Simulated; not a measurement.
U36+, configuration [Kr] 4d9.5 4f10.5 (fractional occupations, a model configuration). All-electron calculation, Dirac Kohn-Sham, LDA (Slater exchange, Perdew-Wang correlation), spin-unpolarised, spherical densities, point nucleus; open shells fill j = l - 1/2 first. Program: a radial shooting solver on a logarithmic mesh with Libxc functionals.

Spin-orbit splittings of the eigenvalues, e(l+1/2) - e(l-1/2), with zeta = 2 splitting/(2l+1) and mean radii in bohr:

shell,occ.,splitting (eV),zeta (eV),<r> j=l-1/2,<r> j=l+1/2
2p,6,3830,2553,0.04575,0.05598
3p,6,887.7,591.8,0.1379,0.1561
3d,10,180.7,72.27,0.1345,0.1399
4p,6,247.4,164.9,0.3100,0.3426
4d,9.5,47.41,18.96,0.3350,0.3442
4f,10.5,13.31,3.802,0.3222,0.3263

The calculation behind this took 0.13 s (wall time) on one thread (processor not recorded).
